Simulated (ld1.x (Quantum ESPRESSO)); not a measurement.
Logarithmic derivatives: thorium, TM

| Property | Result |
| --- | --- |
| Element | thorium (Th) |
| Generator | ld1.x (Quantum ESPRESSO) 7.5 |
| Type | norm-conserving Troullier–Martins (Kleinman–Bylander form) |
| Functional | PBE |
| Relativity | fully relativistic |
| Frozen core | [Xe] 4f14 5d10 |
| Valence charge | 12 |
| Reference configuration | 5f0 6s2 6p6 6d2 7s0 7p0 (charge +2) |
| Partial waves | 6s (bound): rc 1.95 bohr; 6p (bound): rc 2.30 bohr; 6d (bound): rc 2.30 bohr; 5f (bound, empty): rc 1.28 bohr |
| Local potential | the f channel |
| Core correction | a·sin(br)/r model core, default radius (core density twice the valence density) |

Open shells are filled in proportion to 2j + 1 (rel_dist='average').

The phase is arctan(r·u′/u) with u = r·R(r), unwrapped; energies in Ry, scanned from -6 to 5 Ry. A pole is an energy at which the radial function vanishes at the test radius. The pseudo phase is shifted by a multiple of π to meet the all-electron one at the reference energy, and phase errors are pseudo minus all-electron; the curves can meet again beyond the range given. Levels narrower than the energy grid can be missing from the lists of poles.

Q: For each channel, where are the poles, and over which energies does the pseudopotential scatter like the atom?

A:

```
channel  radius (bohr)  reference energy (Ry)  poles, all-electron  poles, pseudo  unbroken range about the reference energy with phases within 0.05 rad  phase error 1 Ry above the reference energy (rad)
      s           2.51                  -4.30                -3.90    -3.90, 2.54                                                             below -1.1                                             -0.002
   p1/2           2.51                  -3.09                -2.41          -2.41                                                              below 0.7                                             -0.001
   p3/2           2.51                  -2.51                -1.42          -1.44                                                              below 1.1                                             -0.002
   d3/2           2.51                  -1.12                 1.19    -3.42, 1.18                                                            -3.3 to 4.2                                             +0.001
   d5/2           2.51                  -1.07                 1.42    -3.89, 1.38                                                            -3.8 to 3.9                                             -0.001
   f5/2           2.51                  -1.24                -0.87          -0.83                                       not even at the reference energy                                             +0.012
   f7/2           2.51                  -1.19                -0.80          -0.83                                       not even at the reference energy                                             -0.008
```

A Bessel basis up to 400 Ry misses an occupied level by 0.15 Ry, so cutoffs and ghosts were not judged.

Phases in the d5/2 channel:

| E (Ry) | all-electron | pseudo |
| --- | --- | --- |
| -6.00 | 1.380 | 4.515 |
| -5.48 | 1.366 | 4.501 |
| -4.96 | 1.349 | 4.482 |
| -4.44 | 1.328 | 4.455 |
| -3.92 | 1.300 | 3.394 |
| -3.40 | 1.261 | 1.272 |
| -2.88 | 1.202 | 1.207 |
| -2.36 | 1.101 | 1.104 |
| -1.84 | 0.889 | 0.890 |
| -1.32 | 0.302 | 0.302 |
| -0.80 | -0.740 | -0.740 |
| -0.28 | -1.218 | -1.218 |
| 0.24 | -1.401 | -1.402 |
| 0.76 | -1.496 | -1.498 |
| 1.28 | -1.557 | -1.561 |
| 1.80 | -1.603 | -1.609 |
| 2.32 | -1.644 | -1.653 |
| 2.84 | -1.683 | -1.698 |
| 3.36 | -1.727 | -1.753 |
| 3.88 | -1.782 | -1.833 |
| 4.40 | -1.863 | -1.974 |
| 4.92 | -2.005 | -2.329 |

The calculation behind this needed 3.9 s of wall time on one thread (processor not recorded).
